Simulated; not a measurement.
Results of a calculation; reference values are marked as such.
Fr34+, 53 electrons, occupied as [Kr] 4d10 4f7. Code: a radial shooting solver on a logarithmic mesh with Libxc functionals. Model: Dirac Kohn-Sham, AM05, spin-unpolarised, spherical densities, finite nucleus; open shells fill j = l - 1/2 first; Fermi nuclear charge, rms radius 5.6951 fm.

Unscreened Slater integrals over Kohn-Sham orbitals (eV). Large and small components are both included. Empty in this configuration: 5s1/2.

integral,value
"F0(4f7/2,4f7/2)",70.544
"F2(4f7/2,4f7/2)",37.319
"F4(4f7/2,4f7/2)",24.339
"F6(4f7/2,4f7/2)",17.802
"F0(4f7/2,4f5/2)",70.925
"F2(4f7/2,4f5/2)",37.462
"F4(4f7/2,4f5/2)",24.418
"G2(4f7/2,4f5/2)",37.134
"G4(4f7/2,4f5/2)",24.214
"G6(4f7/2,4f5/2)",17.709
"F0(4f7/2,4d5/2)",67.794
"F2(4f7/2,4d5/2)",33.853
"F4(4f7/2,4d5/2)",21.994
"G1(4f7/2,4d5/2)",35.522
"G3(4f7/2,4d5/2)",24.227
"G5(4f7/2,4d5/2)",17.715
"F0(4f7/2,4d3/2)",68.671
"F2(4f7/2,4d3/2)",34.440
"G3(4f7/2,4d3/2)",24.838
"G5(4f7/2,4d3/2)",18.111
"F0(4f7/2,5s1/2)",46.693
"G3(4f7/2,5s1/2)",5.1860
"F0(4f5/2,4f5/2)",71.315
"F2(4f5/2,4f5/2)",37.616
"F4(4f5/2,4f5/2)",24.506
"F0(4f5/2,4d5/2)",68.123
"F2(4f5/2,4d5/2)",33.859
"F4(4f5/2,4d5/2)",21.947
"G1(4f5/2,4d5/2)",35.207
"G3(4f5/2,4d5/2)",24.023
"G5(4f5/2,4d5/2)",17.567
"F0(4f5/2,4d3/2)",69.016
"F2(4f5/2,4d3/2)",34.464
"G1(4f5/2,4d3/2)",36.687
"G3(4f5/2,4d3/2)",24.874
"F0(4f5/2,5s1/2)",46.800
"G3(4f5/2,5s1/2)",5.1083
"F0(4d5/2,4d5/2)",66.385
"F2(4d5/2,4d5/2)",33.863
"F4(4d5/2,4d5/2)",22.970
"F0(4d5/2,4d3/2)",67.168
"F2(4d5/2,4d3/2)",34.173
"G2(4d5/2,4d3/2)",33.951
"G4(4d5/2,4d3/2)",23.037
"F0(4d5/2,5s1/2)",46.234
"G2(4d5/2,5s1/2)",5.5448
"F0(4d3/2,4d3/2)",67.990
"F2(4d3/2,4d3/2)",34.552
"F0(4d3/2,5s1/2)",46.475
"G2(4d3/2,5s1/2)",5.3185
"F0(5s1/2,5s1/2)",38.977

Run time: the run behind this needed 0.17 s of wall time on one thread of Arm Neoverse N1. The host was shared with other jobs.
